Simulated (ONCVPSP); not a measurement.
**BLYP ONCV dataset for protactinium, scalar-relativistic all-electron reference.**

protactinium (Pa), optimised norm-conserving Vanderbilt (ONCV), made with ONCVPSP 4.0.1 (BLYP, scalar-relativistic). Core [Xe] 4f14 5d10 6s2, reference 5f2 6p6 6d1 7s1 (charge +1). Waves: 7s: rc 3.30 bohr, ncon 4, nbas 8, qcut 2.4 1/bohr, 2 projectors, debl 3.4 Ha; 6p: rc 2.00 bohr, ncon 3, nbas 8, qcut 4.9 1/bohr, 2 projectors, debl 1.6 Ha; 6d: rc 3.00 bohr, ncon 5, nbas 9, qcut 3.2 1/bohr, 1 projector; 5f: rc 1.85 bohr, ncon 4, nbas 8, qcut 9.2 1/bohr, 2 projectors, debl 3 Ha. Local part: polynomial inside 1.80 bohr (lpopt 5, dvloc0 0 Ha). Core correction: Teter function, fcfact 5, rcfact 1.45.

All-electron outer shells of the reference configuration (BLYP, scalar-relativistic, ld1.x):

| shell | level (eV) | outermost node (bohr) | outermost maximum (bohr) |
| --- | --- | --- | --- |
| 6s | -51.48 | 0.80 | 1.39 |
| 6p | -28.15 | 0.91 | 1.65 |
| 7s | -9.10 | 1.79 | 3.41 |
| 5f | -8.05 | 0.45 | 1.11 |
| 6d | -7.70 | 1.10 | 2.43 |

(1) Does this generation succeed?

Answers

(1) No. ONCVPSP 4.0.1 stopped with "ERROR pspot: first pseudo wave function has node, program will stop": the optimised pseudo-wave of the first projector has a node, so the radial equation cannot be inverted for a potential. It happened in the s channel.

Cost: the ONCVPSP run behind this lasted 0.59 s of wall time on one thread (processor not recorded).
